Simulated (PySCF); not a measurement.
**Spinor energies of Cf(96+) (californium, charge +96)**

Start: 1s2. Calculated with PySCF 2.14 in an uncontracted even-tempered set (15 s from 46 bohr⁻², ratio 2.6; 13 p from 60 bohr⁻², ratio 2.6; 6 d from 62 bohr⁻², ratio 2.8; 3 f from 2600 bohr⁻², ratio 2.8): generalised Hartree-Fock with the X2C-1e Hamiltonian and a Gaussian nucleus; spin-orbit coupling (SO) screened by Boettger's factors.

| spinor shell | electrons | ε, screened SO (eV) | weight of nominal j (screened SO) | rms radius, screened SO (bohr) |
| --- | --- | --- | --- | --- |
| 1s1/2 | 2 | -151094.3 | 1.000 | 0.0137 |

```json
{"quantity": "E (hartree)", "screened SO": "-11191.94750"}
{"quantity": "M_J", "screened SO": "0"}
{"quantity": "⟨J²⟩", "screened SO": "0.000"}
{"quantity": "⟨L²⟩", "screened SO": "0.000"}
{"quantity": "⟨S²⟩", "screened SO": "0.000"}
```

Breit and QED terms are absent; they matter most for the inner s and p1/2 levels.

Densities and radii are taken from the X2C orbitals without a picture-change correction, which distorts them close to the nucleus.
